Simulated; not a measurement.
A set of 12 reactions (ligand exchange), with CCSD(T)/CBS values in kJ/mol:

```csv
reaction,ΔE
`BS[CH2][GeH3]` + `[NH2][Al]([F])[SH]` → `B[NH][Al]([F])[SH]` + `S[CH2][GeH3]`,-14.9
`CCC[TeH]` + `N[AsH2]` → `N[AsH][TeH]` + `CCC`,-99.4
`OC(F)([SiH3])[SeH]` + `OC(O)O` → `OC(O)O[SiH3]` + `OC(F)[SeH]`,-114.9
`SBCl` + HCl → `ClBCl` + H₂S,-5.2
`[AlH2][SiH2][SiH2][SiH3]` + `CC(C)N` → `CC(C)[NH][AlH2]` + `[SiH3][SiH2][SiH3]`,-76.1
`[SiH3]O[SiH](S)Cl` + `B[SiH2]CS` → `B[SiH2]CS[SiH3]` + `O[SiH](S)Cl`,47.8
`O[SiH](O)F` + HBr → `O[SiH](O)Br` + H–F,54.0
`CO[AsH][SiH3]` + `C[SiH](O)O` → `C[SiH](O)O[SiH3]` + `CO[AsH2]`,-88.1
`[CH3][GeH2][SiH2]Cl` + H–F → `[CH3][GeH2][F]` + `[SiH3]Cl`,-43.8
`O[SiH](S)[SiH2][SiH3]` + `SC1CO1` → `[SiH3]SC1CO1` + `O[SiH]([SiH3])S`,-49.5
`[CH3][GeH2][SiH2]P` + `OC=S` → `[CH3][GeH2][O]C=S` + `[SiH3]P`,-19.8
`C=NBC` + `FCS` → `CBSCF` + `C=N`,10.7
```

Isolated molecules relaxed with PBE0-D4/def2-TZVP; ΔE leaves out vibrations. CCSD(T)/CBS is the MP2 limit (def2-TZVPP, def2-QZVPP) plus CCSD(T) − MP2 in def2-TZVPP, frozen cores. Small cases extrapolate CCSD(T) itself. Functionals use def2-TZVPP. Elements past krypton have def2 core potentials. For As, Br, Ge, Se, Te outer-core shells are correlated without core-valence functions, which leaves a few kJ/mol of doubt a bond. Scalar relativity is left out up to krypton. One conformer a species, not always the lowest. Close contacts that the SMILES don't draw, and that count in the energies: H···Al 2.02 Å in `B[NH][Al]([F])[SH]`; H···Al 2.01 Å in `[AlH2][SiH2][SiH2][SiH3]`.

Question: Give the mean, mean absolute and largest difference (level minus CCSD(T)/CBS, kJ/mol) for: PBE-D4, PBE0-D4, ωB97X-V, ωB97M-V, r2SCAN, HF/def2-TZVPP, MP2/def2-TZVPP, SCS-MP2/def2-TZVPP, CCSD/def2-TZVPP, CCSD(T)/def2-TZVPP, HF/def2-QZVPP, HF/CBS(def2), MP2/CBS(def2), CCSD/CBS(def2). (Best estimate.)

Answer: the program gave:
```json
{"level": "PBE-D4", "mean": "5.7", "mean absolute": "12.1", "largest": "20.9"}
{"level": "PBE0-D4", "mean": "3.7", "mean absolute": "8.4", "largest": "18.2"}
{"level": "ωB97X-V", "mean": "-1.2", "mean absolute": "2.9", "largest": "-13.4"}
{"level": "ωB97M-V", "mean": "-1.5", "mean absolute": "3.1", "largest": "-10.4"}
{"level": "r2SCAN", "mean": "0.2", "mean absolute": "4.9", "largest": "-13.0"}
{"level": "HF/def2-TZVPP", "mean": "-10.5", "mean absolute": "18.7", "largest": "-41.1"}
{"level": "MP2/def2-TZVPP", "mean": "-2.7", "mean absolute": "3.6", "largest": "-9.8"}
{"level": "SCS-MP2/def2-TZVPP", "mean": "-4.3", "mean absolute": "7.5", "largest": "-15.8"}
{"level": "CCSD/def2-TZVPP", "mean": "-1.0", "mean absolute": "5.0", "largest": "9.4"}
{"level": "CCSD(T)/def2-TZVPP", "mean": "-0.1", "mean absolute": "2.9", "largest": "6.4"}
{"level": "HF/def2-QZVPP", "mean": "-11.0", "mean absolute": "19.9", "largest": "-44.0"}
{"level": "HF/CBS(def2)", "mean": "-11.1", "mean absolute": "20.0", "largest": "-44.4"}
{"level": "MP2/CBS(def2)", "mean": "-2.5", "mean absolute": "3.2", "largest": "-8.6"}
{"level": "CCSD/CBS(def2)", "mean": "-0.8", "mean absolute": "2.3", "largest": "4.4"}
```

The largest T1 diagnostic in the set is 0.018, for `OC=S` (customary mark 0.02).

CCSD(T)/CBS is a level of theory with its own doubt, and the functionals carry their triple-zeta basis error, so these figures describe this set and don't rank the functionals.

Wall-clock times of runs on species here (2 to 15 atoms): PBE-D4/def2-TZVPP single point (47 runs), 0.2 to 17 s each on 2 to 4 threads, plus one NVIDIA H100 GPU for one of the runs; B97M-V/def2-TZVPP single point (37 runs), 0.45 to 29 s each on 2 to 4 threads; CCSD(T)/def2-QZVPP single point (11 runs), 0.75 s to 5.5 min each on 2 threads, plus one NVIDIA H100 GPU for 3 of the runs; wB97M-V/def2-TZVPP single point (47 runs), 0.55 to 59 s each on 2 to 4 threads, plus one NVIDIA H100 GPU for one of the runs; PBE0-D4/def2-TZVP relaxation (47 runs), 0.6 s to 4.2 min each on 2 to 4 threads, plus one NVIDIA H100 GPU for one of the runs; PBE0-D4/def2-TZVP vibrational analysis (37 runs), 1.2 s to 13 min each on 2 to 4 threads. They ran on various AMD EPYC, Arm Neoverse and Intel Xeon processors (where recorded). Some hosts and some GPUs were shared, and the program was a development build.
